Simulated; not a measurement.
Basis sets compared for Ge(iPr)H3 (C3H10Ge). Charge 0, multiplicity 1. Geometry PBE-D4/def2-SVP. The program on 4 threads of Arm Neoverse V1 on a shared host; times are rough, and most runs start from earlier orbitals.

```xyz
14

C    -0.081   -0.462   -0.078
C     1.309   -0.399   -0.722
C    -1.174    0.091   -1.002
Ge   -0.095    0.480    1.673
H    -0.318   -1.522    0.163
H     2.094   -0.835   -0.070
H     1.606    0.649   -0.945
H     1.328   -0.955   -1.685
H    -1.196   -0.459   -1.968
H    -2.185    0.014   -0.551
H    -0.997    1.162   -1.242
H     1.007   -0.087    2.612
H    -1.476    0.327    2.369
H     0.179    1.995    1.446
```

Another isomer (singlet) lies 0.72 eV lower at PBE0-D4/def2-TZVP; other spin states weren't run for this one.

Binding counts from free atoms (C triplet, Ge triplet, H doublet) in the same basis, without a counterpoise term.

```csv
level,functions,energy (Eh),HOMO (eV),LUMO (eV),binding per atom (eV),wall time
PBE-D4/def2-SVP,124,-2196.4917,-6.66,0.32,3.71,1.3 s
PBE0-D4/def2-SVP,124,-2196.5790,-7.88,1.14,3.69,1.7 s
```

Task: Estimate the rows for PBE-D4/def2-TZVP (with forces), PBE0-D4/def2-TZVP.

Result: 
```tsv
level	functions	energy (Eh)	HOMO (eV)	LUMO (eV)	binding per atom (eV)	wall time
PBE-D4/def2-TZVP (with forces)	201	-2196.8838	-6.70	-0.08	3.69	2.5 s
PBE0-D4/def2-TZVP	201	-2196.9656	-7.88	0.71	3.66	3.4 s
```
